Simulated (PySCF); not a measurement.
## TiPH5O3

The system: TiPH5O3, a small molecule; neutral, singlet. The structure, one conformer, was relaxed in the gas phase by PBE0-D3(BJ)/def2-SVP. No frequency run checks that it is a minimum.

SMILES: [OH][Ti]([OH])([OH])[PH2]

```csv
atom,x (Å),y (Å),z (Å)
O1,0.131,0.074,1.978
Ti2,-0.201,0.259,0.251
O3,-0.234,1.937,-0.306
O4,-1.613,-0.665,-0.285
P5,1.814,-0.660,-0.846
H6,-0.191,-0.505,2.675
H7,0.096,2.775,0.030
H8,-2.324,-0.513,-0.915
H9,1.125,-0.734,-2.101
H10,1.438,-1.993,-0.479
```

Shieldings: GIAO PBE0/pcSseg-2. Shifts are against computed references at the same level: H TMS (σ 31.24 ppm). Core levels by delta-SCF with SCAN, pcX-2 on the ionised atom and pcseg-1 elsewhere, spin-free X2C (2p3/2 is the spin-free 2p value less a third of a first-order spin-orbit splitting); from the vacuum level, for chosen atoms.

Question: Give the NMR and core-level values of the distinct atoms.

Answer: 
```json
{"atoms": "O1", "bonded to": "1 Ti + 1 H", "σ (ppm)": "-10.6", "δ (ppm)": "-", "core level (eV)": "1s 537.95"}
{"atoms": "Ti2", "bonded to": "3 O + 1 P", "σ (ppm)": "-596.5", "δ (ppm)": "-", "core level (eV)": "-"}
{"atoms": "O3", "bonded to": "1 Ti + 1 H", "σ (ppm)": "-10.2", "δ (ppm)": "-", "core level (eV)": "1s 537.95"}
{"atoms": "O4", "bonded to": "1 Ti + 1 H", "σ (ppm)": "-1.4", "δ (ppm)": "-", "core level (eV)": "1s 537.91"}
{"atoms": "P5", "bonded to": "1 Ti + 2 H", "σ (ppm)": "460.5", "δ (ppm)": "-", "core level (eV)": "2p3/2 135.24"}
{"atoms": "H6", "bonded to": "1 O", "σ (ppm)": "23.82", "δ (ppm)": "7.43", "core level (eV)": "-"}
{"atoms": "H7", "bonded to": "1 O", "σ (ppm)": "23.89", "δ (ppm)": "7.35", "core level (eV)": "-"}
{"atoms": "H8", "bonded to": "1 O", "σ (ppm)": "24.15", "δ (ppm)": "7.09", "core level (eV)": "-"}
{"atoms": "H9", "bonded to": "1 P", "σ (ppm)": "29.05", "δ (ppm)": "2.19", "core level (eV)": "-"}
{"atoms": "H10", "bonded to": "1 P", "σ (ppm)": "29.09", "δ (ppm)": "2.15", "core level (eV)": "-"}
```

Values are those of this one static structure; atoms that internal rotation interchanges would show their mean in an NMR spectrum.

Question: By CAM-B3LYP/def2-SVPD (TDDFT singlets, Tamm-Dancoff triplets, ionisation by delta-SCF), where does absorption start, and what does vertical ionisation take?

Answer: The first singlet with intensity lies at 3.56 eV (f 0.003); what lies below it is dark. The lowest singlet lies at 3.48 eV (f 0.000), the strongest of the first 6 at 5.09 eV (f 0.164), the lowest triplet at 3.15 eV; vertical ionisation takes 8.67 eV.

Time and hardware: 3 timed runs behind this (inputs of 10 atoms) took 13 to 42 s of wall time each, on one thread of AMD EPYC 9R45. For example: PBE0/pcSseg-2 NMR shielding, 27 s; TDDFT CAM-B3LYP/def2-SVPD, 42 s. The times give a sense of scale, and aren't a controlled comparison. The hosts were shared with other jobs.
